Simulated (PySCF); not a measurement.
A run for PySCF: R-MP2/6-31G* on AlH6N (SMILES N.[AlH3]), a point of a bond scan (R = 1.118 Å).

```python
from pyscf import gto, scf, dft, mp
from pyscf.data.elements import chemcore

mol = gto.M(
    atom='''
    Al   -0.64629367   -0.10850671    0.47668646
    H     0.06707896   -0.81536488    1.71784195
    H    -1.09282390    1.41419768    0.65274904
    H    -1.52516027   -1.02710612   -0.48912127
    N     1.00801484    0.16923634   -0.74348094
    H     0.72077382    0.66812917   -1.70135174
    H     1.44479821   -0.71874870   -0.97340799
    H     1.70493426    0.75017962   -0.28634659
    ''',
    basis='6-31g*',
    cart=True,
    charge=0, spin=0, verbose=3, max_memory=1800)
mf = scf.RHF(mol)
mf.conv_tol = 1e-8
mf.max_cycle = 100
mf.kernel()
if not mf.converged:
    mf = mf.newton().run(mf.mo_coeff, mf.mo_occ)
pt = mp.MP2(mf, frozen=chemcore(mol)).run()
```

Output:

```
converged SCF energy = -299.838388731093
E(RMP2) = -300.071218882719  E_corr = -0.232830151626266
E(SCS-RMP2) = -300.077164610734  E_corr = -0.238775879640534
```

Self-consistency was reached.

Cost: roughly 0.7 core-seconds.
